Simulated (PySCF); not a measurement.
# Ionisation energy of Bk⁸⁴⁺ by level of theory

Bk⁸⁴⁺ [Ne] 3s2 3p1 (2P) → Bk⁸⁵⁺ [Ne] 3s2 (1S), as a difference of total energies. Computed with PySCF 2.14 in an even-tempered Gaussian basis (16 s from 31 bohr⁻², ratio 2.5; 13 p from 40 bohr⁻², ratio 2.5; 4 d from 150 bohr⁻², ratio 2.7; 4 f from 230 bohr⁻², ratio 2.7), with the spin-free X2C one-electron Hamiltonian (Gaussian nucleus). Correlated levels: outer shells: 1s2 frozen; virtual orbitals above 40 to 60 times the deepest correlated orbital energy dropped. The calculations carry no spin-orbit coupling.

| method | ionisation energy (eV) |
| --- | --- |
| UHF | 12315.4 |
| MP2 (outer shells) | 12316.3 |
| SCS-MP2 (outer shells) | 12316.2 |
| CCSD (outer shells) | 12316.4 |
| CCSD(T) (outer shells) | 12316.4 |

A first-order spin-orbit estimate (lowest level to lowest level, LS coupling) adds 801.6 eV.

Breit and QED terms and the two-electron picture change are absent.

First order in ζ underestimates the shift of j = l − 1/2 levels at high Z.

For comparison: 13300 ± 200 eV (theoretical estimate listed by NIST; NIST Atomic Spectra Database, ionization energies).
